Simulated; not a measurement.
Reactions of BFH6OSi2, SMILES `B[Si](O)(F)[SiH3]`.

Calculated with an electronic-structure code (gas phase, PBE0-D4/def2-TZVP geometries, no zero-point term in ΔE). CCSD(T)/CBS adds triple-zeta CCSD(T) − MP2 to the extrapolated MP2 energy (def2 sets, frozen cores). This one scheme is used for every species. Functionals use def2-TZVPP. B3LYP here is the variant with VWN-RPA as its local correlation; programs differ in this. For Ge outer-core shells are correlated without core-valence functions, which leaves a few kJ/mol of doubt a bond. Scalar relativity is left out up to krypton. Each species was taken in one conformer, which may not be the lowest. Close contacts that the SMILES don't draw, and that count in the energies: Cl···B 2.37 Å in `BC(=O)CCl`.

```
                                                                          reaction  CCSD(T)/CBS(def2) (eV)
             `B[Si](O)(F)[SiH3]` + `F[SiH2]Cl` → `B[SiH](F)Cl` + `O[SiH](F)[SiH3]`                   -0.06
   `B[Si](O)(F)[SiH3]` + `C[CH2][AlH][OH]` → `C[CH2][AlH][O][SiH3]` + `B[SiH](O)F`                       ?
             `B[Si](O)(F)[SiH3]` + `[OH][GeH3]` → `B[O][GeH3]` + `O[SiH](F)[SiH3]`                   -1.82
     `B[Si](O)(F)[SiH3]` + `O[Si]1(Cl)CN1` → `B[Si]1(O)CN1` + `O[Si](F)([SiH3])Cl`                   -0.24
`B[Si](O)(F)[SiH3]` + `[CH3][AlH][CH]=O` → `B[Si](C)(F)[SiH3]` + `O=[CH][AlH][OH]`                       ?
                  `B[Si](O)(F)[SiH3]` + `O=CCCl` → `BC(=O)CCl` + `O[SiH](F)[SiH3]`                   -0.35
```

Fill in the missing values. (Best estimate.)

Computed: `B[Si](O)(F)[SiH3]` + `C[CH2][AlH][OH]` → `C[CH2][AlH][O][SiH3]` + `B[SiH](O)F`: -1.23 eV; `B[Si](O)(F)[SiH3]` + `[CH3][AlH][CH]=O` → `B[Si](C)(F)[SiH3]` + `O=[CH][AlH][OH]`: -0.50 eV.

Largest T1 diagnostic: 0.015, for `O=[CH][AlH][OH]`.

Wall times of runs on species here (5 to 14 atoms): PBE0-D4/def2-TZVPP single point (17 runs), 0.4 to 4.4 s each; PBE0-D4/def2-TZVP relaxation (17 runs), 2.2 s to 7.6 min each; CCSD(T)/def2-TZVPP single point (17 runs), 2.5 s to 8.8 min each; PBE0-D4/def2-TZVP vibrational analysis (14 runs), 11 s to 5 min each. They ran on 2 to 4 threads of various AMD EPYC, Arm Neoverse and Intel Xeon processors (where recorded). Some hosts were shared with other jobs. The program was a development build.
